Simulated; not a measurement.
Results at the PBE0-D4/def2-TZVP geometry: LUMO energy (ωB97M-V/def2-TZVPP) 1.82 eV; HOMO–LUMO gap (ωB97M-V/def2-TZVPP) 12.85 eV; size of the dipole moment (B3LYP/def2-TZVPP) 2.81 D.

Each molecule was computed in one conformer, which needn't be the lowest.

Q: Which molecule gave them?
A. `F[C@@H]([SiH3])[C@@H](F)Cl`
B. `FC(F)(Cl)C[SiH3]`
C. `C=COC=O`
D. `FCN[SiH2]F`

A: A. The others give `C=COC=O`: 1.56, 11.44, 1.72; `FC(F)(Cl)C[SiH3]`: 1.97, 13.26, 2.05; `FCN[SiH2]F`: 2.14, 12.97, 2.80.

B3LYP here is the variant with VWN-RPA as its local correlation; programs differ in this.

Wall time of a run on species here: PBE0-D4/def2-TZVP vibrational analysis, 2.3 min. It ran on 2 threads of Arm Neoverse V1. Shared host; development build.
